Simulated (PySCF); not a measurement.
Intended: BCl, singlet, geometry from GFN2-xTB, CCSD/def2-SVP run with PySCF.

PySCF was given this input:
```python
from pyscf import gto, scf, cc

mol = gto.M(
    atom='''
B    -0.000000   -0.000000   -1.220027
Cl    0.000000    0.000000    0.358831
''',
    basis='def2-svp',
    charge=0,
    spin=0,
    verbose=4,
)

mf = scf.RHF(mol)
mf.kernel()

mycc = cc.CCSD(mf)
mycc.max_cycle = 3
mycc.kernel()
print('E(CCSD) = %.10f' % mycc.e_tot)
mf.analyze()
```

What the program printed (banner, timings and long lists left out):

```
cycle = 1  E_corr(CCSD) = -0.22266699726183  dE = -0.0151134072  norm(t1,t2) = 0.0571401
cycle = 2  E_corr(CCSD) = -0.228947249973925  dE = -0.00628025271  norm(t1,t2) = 0.0251273
cycle = 3  E_corr(CCSD) = -0.231939685436303  dE = -0.00299243546  norm(t1,t2) = 0.0138161
CCSD not converged
E(CCSD) = -484.1828653918934  E_corr = -0.2319396854363033
[...]
MO #13  energy= 0.0897275009906109 occ= 0
MO #14  energy= 0.239161869776887  occ= 0
MO #15  energy= 0.355230696152494  occ= 0
MO #16  energy= 0.458985472312075  occ= 0
MO #17  energy= 0.458985472312077  occ= 0
MO #18  energy= 0.480631517466866  occ= 0
MO #19  energy= 0.792661047819738  occ= 0
 ** Mulliken pop on meta-lowdin orthogonal AOs  **
 ** Mulliken pop  **
pop of  0 B 1s            1.99993
pop of  0 B 2s            1.65554
pop of  0 B 3s            0.03729
pop of  0 B 2px           0.21023
pop of  0 B 2py           0.21023
pop of  0 B 2pz           0.97449
pop of  0 B 3px           0.00062
pop of  0 B 3py           0.00062
pop of  0 B 3pz           0.01946
pop of  0 B 3dxy          0.00000
pop of  0 B 3dyz          0.00407
pop of  0 B 3dz^2         0.01314
pop of  0 B 3dxz          0.00407
pop of  0 B 3dx2-y2       0.00000
pop of  1 Cl 1s           2.00000
pop of  1 Cl 2s           1.99998
pop of  1 Cl 3s           1.72351
pop of  1 Cl 4s           0.00694
pop of  1 Cl 2px          2.00000
pop of  1 Cl 2py          2.00000
pop of  1 Cl 2pz          1.99999
pop of  1 Cl 3px          1.78112
pop of  1 Cl 3py          1.78112
pop of  1 Cl 3pz          1.55069
pop of  1 Cl 4px          0.00041
pop of  1 Cl 4py          0.00041
pop of  1 Cl 4pz          0.00557
pop of  1 Cl 3dxy         0.00000
pop of  1 Cl 3dyz         0.00356
pop of  1 Cl 3dz^2        0.01347
pop of  1 Cl 3dxz         0.00356
pop of  1 Cl 3dx2-y2      0.00000
 ** Mulliken atomic charges  **
charge of    0B =     -0.12968
charge of    1Cl =      0.12968
Dipole moment(X, Y, Z, Debye):  0.00000,  0.00000,  2.49564
```

Q: Diagnose this run.

A: mycc.max_cycle is too small. The run doesn't converge: `CCSD not converged`. Mend: leave the default.
```diff
 mycc = cc.CCSD(mf)
-mycc.max_cycle = 3
 mycc.kernel()
```
The mended run converges to -484.18349 Eh.
